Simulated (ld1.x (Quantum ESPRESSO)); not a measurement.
## PBE TM dataset for O, non-relativistic all-electron reference.

```
Element                 : O (Z = 8)
Generator               : ld1.x (Quantum ESPRESSO) 7.5
Type                    : norm-conserving Troullier–Martins (Kleinman–Bylander form)
Functional              : PBE
Relativity              : non-relativistic
Frozen core             : [He]
Valence charge          : 6
Reference configuration : 2s2 2p4
Partial waves           : 2s (bound): rc 0.75 bohr; 2p (bound): rc 2.00 bohr
Local potential         : all-electron potential smoothed inside 0.65 bohr (lloc = -2)
Core correction         : Bessel-smoothed model core inside 0.35 bohr
```

All-electron outer shells of the reference configuration (PBE, non-relativistic, ld1.x):

```
shell  level (eV)  outermost node (bohr)  outermost maximum (bohr)
   2s      -23.91                   0.28                      0.87
   2p       -9.04                      –                      0.82
```

Does the generator finish with these settings?

Yes, a potential is produced and its reference levels are reproduced.

Estimate the cutoffs (Ry, on a coarse ladder) from which the occupation-weighted sum of valence levels, in a spherical-Bessel basis at the reference potential, stays within 10 and 1 mRy of its value at 400 Ry.

80 Ry and 200 Ry.

What does a ghost test show?

No extra level below or beside the all-electron valence levels (s, p, d, f tested).

Which valence shell sets the plane-wave cutoff?

2s: its level needs 180 Ry to come within 1 mRy, against 40 Ry for 2p.

Tests: 2s2 2p3; 2s2 2p2; 2s2 2p1; 2s2 2p4.3; 2s2 2p0; 2s2 2p3.5; 2s1 2p5. Which has the largest error in its energy relative to the reference configuration, and how large is it?

2s2 2p0, with +6174 meV (all-electron minus pseudo) on +180.81 eV.

The calculation behind this took 0.57 s (wall time) on one thread (processor not recorded).
